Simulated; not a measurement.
Species: Hs. Configuration: [Rn] 5f14 6d6 7s2.

Method: scalar-relativistic Kohn-Sham, r2SCAN, spin-unpolarised, spherical densities, finite nucleus; meta-GGA in the generalised Kohn-Sham scheme; Fermi nuclear charge, rms radius 5.97 fm (estimated from 0.836 A^(1/3) + 0.57 fm); computed with a radial shooting solver on a logarithmic mesh with Libxc functionals.

Energy parts (hartree):
total: -42530.5141
kinetic: 54628.4094
electron-nucleus: -111860.7896
Hartree: 15337.9142
exchange-correlation: -636.0481

Orbitals (lengths in bohr, moments of r in powers of bohr):
orbital,occ.,eigenvalue (hartree),<1/r>,<r^2>
1s,2,-6405.453,170.6,0.0001598
2s,2,-1282.398,40.33,0.002333
2p,6,-987.9418,29.85,0.002341
3s,2,-340.6614,14.51,0.01509
3p,6,-261.4575,11.66,0.01763
3d,10,-209.3990,10.55,0.01499
4s,2,-95.41907,6.350,0.06765
4p,6,-69.69576,5.277,0.08376
4d,10,-49.77431,4.731,0.09044
4f,14,-30.73999,4.375,0.08291
5s,2,-23.68526,2.971,0.2674
5p,6,-15.29283,2.469,0.3529
5d,10,-8.16932,2.101,0.4599
6s,2,-3.90896,1.317,1.181
6p,6,-1.77836,1.007,1.891
5f,14,-1.60875,1.630,0.7545
7s,2,-0.29175,0.4574,8.715
6d,6,-0.19364,0.6278,5.136

The highest occupied level is 6d at -5.269 eV. Summed over all electrons, <r^2> = 82.78 bohr^2, which gives a Langevin (diamagnetic) susceptibility term of -65.6 x 10^-6 cm^3/mol.

Cost: the calculation behind this took 0.19 s (wall time) on one thread (processor not recorded).
